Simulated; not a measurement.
Reactions of CCl$_{2}$FNOSi (`O=C=N[Si](F)(Cl)Cl`).

Isolated molecules relaxed with PBE0-D4/def2-TZVP; ΔE leaves out vibrations. CBS: MP2 limit from def2 TZ/QZ plus the TZ coupled-cluster correction, frozen cores. This one scheme is used for every species. DFT in def2-TZVPP. B3LYP here is the variant with VWN-RPA as its local correlation; programs differ in this. def2 core potentials past Kr. For Ge, Sn outer-core shells are correlated without core-valence functions, which leaves a few kJ/mol of doubt a bond. Scalar relativity is left out up to krypton. One conformer a species, not always the lowest.

```json
{"reaction": "`O=C=N[Si](F)(Cl)Cl` + `O[SiH2]O[SiH2]Cl` → `O[SiH2]O[Si](F)(Cl)Cl` + `O=C=N[SiH2]Cl`", "CCSD(T)/CBS(def2) (eV)": "-0.07"}
{"reaction": "`O=C=N[Si](F)(Cl)Cl` + `S[SiH2]Cl` → `F[Si](Cl)(Cl)S[SiH2]Cl` + `N=C=O`", "CCSD(T)/CBS(def2) (eV)": "0.35"}
{"reaction": "`O=C=N[Si](F)(Cl)Cl` + `[NH2][Ge]([F])([F])[F]` → `N[Si](F)(Cl)Cl` + `O=C=[N][Ge]([F])([F])[F]`", "CCSD(T)/CBS(def2) (eV)": "?"}
{"reaction": "`O=C=N[Si](F)(Cl)Cl` + HCl → `O=C=N[Si](Cl)(Cl)Cl` + H–F", "CCSD(T)/CBS(def2) (eV)": "?"}
{"reaction": "`O=C=N[Si](F)(Cl)Cl` + `C=C[SiH2]Cl` → `C=C[Si](F)(Cl)Cl` + `O=C=N[SiH2]Cl`", "CCSD(T)/CBS(def2) (eV)": "-0.05"}
{"reaction": "`O=C=N[Si](F)(Cl)Cl` + `C[B](Cl)[GeH3]` → `F[Si](Cl)(Cl)[GeH3]` + `CB(Cl)N=C=O`", "CCSD(T)/CBS(def2) (eV)": "-0.31"}
{"reaction": "`O=C=N[Si](F)(Cl)Cl` + CH₄ → `C[Si](F)(Cl)N=C=O` + HCl", "CCSD(T)/CBS(def2) (eV)": "?"}
{"reaction": "`O=C=N[Si](F)(Cl)Cl` + H₂ → `F[SiH](Cl)Cl` + `N=C=O`", "CCSD(T)/CBS(def2) (eV)": "0.79"}
{"reaction": "`O=C=N[Si](F)(Cl)Cl` + `C[O][SnH3]` → `CO[Si](F)(Cl)Cl` + `O=C=[N][SnH3]`", "CCSD(T)/CBS(def2) (eV)": "-0.55"}
{"reaction": "`O=C=N[Si](F)(Cl)Cl` + H₂ → `O=C=N[SiH](F)Cl` + HCl", "CCSD(T)/CBS(def2) (eV)": "0.77"}
```

Problem. Fill in the missing values. (Best estimate.)

Solution. Computed: `O=C=N[Si](F)(Cl)Cl` + `[NH2][Ge]([F])([F])[F]` → `N[Si](F)(Cl)Cl` + `O=C=[N][Ge]([F])([F])[F]`: +0.13 eV; `O=C=N[Si](F)(Cl)Cl` + HCl → `O=C=N[Si](Cl)(Cl)Cl` + H–F: +0.52 eV; `O=C=N[Si](F)(Cl)Cl` + CH₄ → `C[Si](F)(Cl)N=C=O` + HCl: +0.85 eV.

Largest T1 diagnostic: 0.018, for `N=C=O`.

Wall times of runs on species here (2 to 10 atoms): PBE0-D4/def2-TZVPP single point (26 runs), 0.05 to 9 s each on 2 to 4 threads, plus one NVIDIA H100 GPU for 3 of the runs; PBE0-D4/def2-TZVP relaxation (26 runs), 0.15 s to 2.7 min each on 2 to 4 threads, plus one NVIDIA H100 GPU for 3 of the runs; CCSD(T)/def2-TZVPP single point (26 runs), 0.1 s to 3.1 min each on 2 to 4 threads, plus one NVIDIA H100 GPU for 4 of the runs; PBE0-D4/def2-TZVP vibrational analysis (24 runs), 0.15 s to 3 min each on 2 to 4 threads, plus one NVIDIA H100 GPU for one of the runs. They ran on various AMD EPYC, Arm Neoverse and Intel Xeon processors (where recorded). Some hosts and some GPUs were shared, and the program was a development build.
